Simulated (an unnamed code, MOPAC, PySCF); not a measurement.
Quantity: adiabatic spin-state energy, in kcal/mol, for 12 gas-phase cases. Each level is set beside frozen-core CCSD(T)/cc-pVTZ (unnamed code) at the same geometry; that level has limits of its own, so these are differences and not errors against nature. The cases were drawn at random from main-group species without core potentials whose T1 diagnostic is under 0.02 (0.04 for open shells) and whose DFT solution showed no instability where it was tested. HF, MP2 and DFT values come from PySCF or the unnamed code, semi-empirical ones (differences of heats of formation) from MOPAC.

```tsv
case	reference level	PBE-D3(BJ)/def2-TZVP
`N#[C][Ge][NH2]`: multiplicity 3 minus multiplicity 1	51.6	49.5
`N#[C][Ge][F]`: multiplicity 3 minus multiplicity 1	54.7	54.4
`B[Si]F`: multiplicity 3 minus multiplicity 1	7.72	0.78
`[SiH3][GeH]`: multiplicity 3 minus multiplicity 1	15.1	16.5
`[NH2][Ge][F]`: multiplicity 3 minus multiplicity 1	67.3	65.2
`[F][Ge][SiH3]`: multiplicity 3 minus multiplicity 1	28.3	28.3
`[NH2][Ge][NH2]`: multiplicity 3 minus multiplicity 1	57.6	55.6
`F[Si][SiH3]`: multiplicity 3 minus multiplicity 1	24.8	21.5
`O=C[Si]O`: multiplicity 3 minus multiplicity 1 of `O=C[Si]O` (O–C–Si–O torsion 95°, C–Si–O–H torsion 8°)	27.7	16.1
`[Cl][Ge][Cl]`: multiplicity 3 minus multiplicity 1	59.7	61.0
`[C-]#[N+][Si]F`: multiplicity 3 minus multiplicity 1	59.4	52.6
`[SH][Ge][Cl]`: multiplicity 3 minus multiplicity 1 of `[SH][Ge][Cl]` (H–S–Ge–Cl torsion 180°)	52.5	52.5
```

Problem. How far do PBE and the other levels lie from the reference level over this set, and where does PBE do worst and best?

Solution. 
```json
[
 {"level": "frozen-core CCSD(T)/cc-pVDZ", "cases": "12", "mean signed difference": "-0.60", "mean absolute difference": "1.04", "largest": "-3.12"},
 {"level": "B3LYP-D3(BJ)/def2-TZVP", "cases": "5", "mean signed difference": "+2.53", "mean absolute difference": "2.53", "largest": "+4.28"},
 {"level": "B3LYP/cc-pVTZ", "cases": "12", "mean signed difference": "+0.71", "mean absolute difference": "2.30", "largest": "-6.79"},
 {"level": "BLYP/cc-pVTZ", "cases": "12", "mean signed difference": "+0.75", "mean absolute difference": "3.11", "largest": "-9.91"},
 {"level": "CAM-B3LYP/cc-pVTZ", "cases": "12", "mean signed difference": "+1.16", "mean absolute difference": "1.92", "largest": "+4.11"},
 {"level": "HSE06/cc-pVTZ", "cases": "12", "mean signed difference": "-3.52", "mean absolute difference": "3.52", "largest": "-8.06"},
 {"level": "LC-ωPBE/cc-pVTZ", "cases": "12", "mean signed difference": "-3.47", "mean absolute difference": "3.47", "largest": "-7.36"},
 {"level": "LDA/cc-pVTZ", "cases": "12", "mean signed difference": "+0.66", "mean absolute difference": "3.59", "largest": "-9.32"},
 {"level": "PBE-D3(BJ)/def2-TZVP", "cases": "12", "mean signed difference": "-2.69", "mean absolute difference": "3.15", "largest": "-11.6"},
 {"level": "PBE/cc-pVTZ", "cases": "12", "mean signed difference": "-2.62", "mean absolute difference": "3.25", "largest": "-11.1"},
 {"level": "PBE0-D3(BJ)/def2-TZVP", "cases": "7", "mean signed difference": "-4.60", "mean absolute difference": "4.60", "largest": "-8.22"},
 {"level": "PBE0/cc-pVTZ", "cases": "12", "mean signed difference": "-3.31", "mean absolute difference": "3.31", "largest": "-7.82"},
 {"level": "r2SCAN/cc-pVTZ", "cases": "12", "mean signed difference": "-6.38", "mean absolute difference": "6.38", "largest": "-13.2"},
 {"level": "r2SCAN0/cc-pVTZ", "cases": "12", "mean signed difference": "-6.62", "mean absolute difference": "6.62", "largest": "-10.9"},
 {"level": "B3LYP/3-21G", "cases": "12", "mean signed difference": "+1.42", "mean absolute difference": "3.21", "largest": "-8.20"},
 {"level": "B3LYP/6-311+G**", "cases": "4", "mean signed difference": "-2.21", "mean absolute difference": "2.50", "largest": "-7.85"},
 {"level": "B3LYP/6-31G*", "cases": "12", "mean signed difference": "+0.82", "mean absolute difference": "2.28", "largest": "-5.09"},
 {"level": "B3LYP/LANL2DZ", "cases": "12", "mean signed difference": "-0.90", "mean absolute difference": "3.64", "largest": "-14.3"},
 {"level": "BP86/6-31G*", "cases": "12", "mean signed difference": "-1.32", "mean absolute difference": "3.09", "largest": "-8.74"},
 {"level": "M06-2X/6-31G*", "cases": "12", "mean signed difference": "-4.09", "mean absolute difference": "4.17", "largest": "-7.12"},
 {"level": "PBE/6-31G*", "cases": "12", "mean signed difference": "-2.31", "mean absolute difference": "3.38", "largest": "-9.43"},
 {"level": "SVWN5/6-31G*", "cases": "12", "mean signed difference": "+0.60", "mean absolute difference": "3.29", "largest": "-7.96"},
 {"level": "frozen-core MP2/6-31G*", "cases": "12", "mean signed difference": "-1.02", "mean absolute difference": "3.17", "largest": "+8.97"},
 {"level": "HF/3-21G", "cases": "12", "mean signed difference": "-10.3", "mean absolute difference": "10.3", "largest": "-16.3"},
 {"level": "HF/6-31G*", "cases": "12", "mean signed difference": "-12.8", "mean absolute difference": "12.8", "largest": "-15.9"},
 {"level": "HF/STO-3G", "cases": "10", "mean signed difference": "-9.15", "mean absolute difference": "10.7", "largest": "-20.2"},
 {"level": "AM1", "cases": "12", "mean signed difference": "-50.6", "mean absolute difference": "50.6", "largest": "-69.0"},
 {"level": "PM3", "cases": "12", "mean signed difference": "-42.3", "mean absolute difference": "42.3", "largest": "-97.3"},
 {"level": "PM6", "cases": "12", "mean signed difference": "-17.5", "mean absolute difference": "17.5", "largest": "-41.6"},
 {"level": "PM7", "cases": "12", "mean signed difference": "-25.5", "mean absolute difference": "25.5", "largest": "-60.4"}
]
```
PBE-D3(BJ)/def2-TZVP lies farthest off for `O=C[Si]O`: multiplicity 3 minus multiplicity 1 of `O=C[Si]O` (O–C–Si–O torsion 95°, C–Si–O–H torsion 8°) (-11.6 kcal/mol); `B[Si]F`: multiplicity 3 minus multiplicity 1 (-6.94 kcal/mol); `[C-]#[N+][Si]F`: multiplicity 3 minus multiplicity 1 (-6.73 kcal/mol). It lies closest for `[SH][Ge][Cl]`: multiplicity 3 minus multiplicity 1 of `[SH][Ge][Cl]` (H–S–Ge–Cl torsion 180°) (+0.02 kcal/mol); `[F][Ge][SiH3]`: multiplicity 3 minus multiplicity 1 (+0.04 kcal/mol); `N#[C][Ge][F]`: multiplicity 3 minus multiplicity 1 (-0.29 kcal/mol).
